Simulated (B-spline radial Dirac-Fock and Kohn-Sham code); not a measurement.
3d3/2 emission of Hs⁴⁺

System: Hs⁴⁺, [Rn] 5f14 6d4 (predicted ground configuration).

Level of theory: independent-particle radiative and Coulomb Auger rates from relativistic LDA hole-state orbitals, with Dirac-Fock energies; a radial finite-basis atomic code.

```
       line  multipole  energy (eV)  rate (s⁻¹)  share (%)
Mζ2 (M4-N2)         E1       3555.5    3.21e+13       4.02
      M4-N3         E1       4150.4    2.17e+12      0.272
 Mβ (M4-N6)         E1       5089.5    6.53e+14       81.8
      M4-O2         E1       5394.4    8.24e+12       1.03
      M4-O3         E1       5556.6    5.69e+11     0.0713
      M4-P2         E1       5882.0    1.67e+12      0.209
      M4-O6         E1       5909.1    9.99e+13       12.5
```

The listed lines hold 99.9 % of the radiative rate. The radiative width is 0.525 eV in the length form and 0.530 eV in the velocity form; the two differ because the transition energies are not eigenvalue differences of the potential that gave the orbitals.

Values without a named source are computed, but for edge energies of neutral atoms, which are taken from tables.
